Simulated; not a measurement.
Reaction (substitution at a C–O bond): methyl methacrylate + NH₃ → `C=C(C)C(N)=O` + CH₃OH

Calculated with an electronic-structure code (gas phase, PBE0-D4/def2-TZVP geometries, no zero-point term in ΔE). CBS: MP2 limit from def2 TZ/QZ plus the TZ coupled-cluster correction, frozen cores. This one scheme is used for every species. Each species was taken in one conformer, which may not be the lowest.

```json
{"species": "`C=C(C)C(=O)OC`", "SCS-MP2/def2-TZVPP energy (Eh)": "-345.12568"}
{"species": "NH₃", "SCS-MP2/def2-TZVPP energy (Eh)": "-56.45777"}
{"species": "`C=C(C)C(N)=O`", "SCS-MP2/def2-TZVPP energy (Eh)": "-286.05433"}
{"species": "CH₃OH", "SCS-MP2/def2-TZVPP energy (Eh)": "-115.52242"}
```

Work out ΔE.

ΔE = (-286.05433) + (-115.52242) − (-345.12568) − (-56.45777) = 0.00670 Eh = +4.2 kcal/mol. CCSD(T)/CBS gives +4.2 kcal/mol.

Largest T1 diagnostic among the species: 0.014.

In def2-TZVPP, CCSD(T) changes the Hartree–Fock value by +1.5 kcal/mol (the triples alone add +0.5 kcal/mol) and MP2 changes it by +1.1 kcal/mol.

Wall-clock times of runs on species here: PBE0-D4/def2-TZVP vibrational analysis (3 runs), 7.5 s to 3.6 min each. They ran on 2 to 4 threads of AMD EPYC 7R13 or Arm Neoverse V1 (where recorded). Some shared hosts; development build.
